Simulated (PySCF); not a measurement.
## State search for AtN

Unrestricted PBE0; PySCF, scalar-relativistic core potentials, basis sets At def2-SVPD with ECP60, N def2-SVPD. Outer shells of the fragments: At 5d10 6s2 6p5; N 2s2 2p3.

Followed along the bond (rough minima from three points):

| 2Ms+1 | unpaired | ⟨S²⟩ at the start | R at minimum (Å) | Te (eV) |
| --- | --- | --- | --- | --- |
| 3 | π ↑↑ | 2.02 | 2.11 | 0.00 |
| 1 | π ↑↓ | 1.01 | 2.09 | 0.50 |
| 5 | σ ↑, π ↑↑↑ | 6.01 | none in the scan | ≤ 3.06 |

Solutions found at the starting distance of 2.080 Å, counted from the lowest of them; the search is not exhaustive and high or unbound solutions are not listed, so other states can lie among these:

| 2Ms+1 | unpaired | term | E (eV) | ⟨S²⟩ | ⟨Lz²⟩ | μ (D) |
| --- | --- | --- | --- | --- | --- | --- |
| 3 | π ↑↑ | ³Σ⁻ | 0.00 | 2.02 | 0.00 | -1.86 |
| 1 | π ↑↓ | mixed | 0.49 | 1.01 | 2.01 | -2.06 |
| 1 | none | mixed | 1.82 | 0.00 | 2.00 | -2.63 |
| 3 | σ ↑, π ↑ | mixed | 3.25 | 2.46 | 1.01 | -0.77 |
| 3 | π ↑↑ | mixed | 3.62 | 2.00 | 2.01 | -3.72 |
| 1 | σ ↓, π ↑ | mixed | 3.62 | 1.39 | 1.01 | -0.87 |

A term symbol is given only where ⟨S²⟩ and ⟨Lz²⟩ are close to those of a pure state; real π, δ and φ orbitals otherwise mix terms. A positive dipole means At(−)N(+).

These are scalar-relativistic numbers at best; spin–orbit coupling would shift them, the dissociation energy most. Counting both spins, an empty level lies below a filled one in some of these solutions, because spin and occupation are held.

Timing: the PySCF run behind this (2 atoms in its input) needed 12 s (wall time) on one thread of Intel Xeon 6975P-C (Granite Rapids). The host was shared with other jobs, which can slow a run.
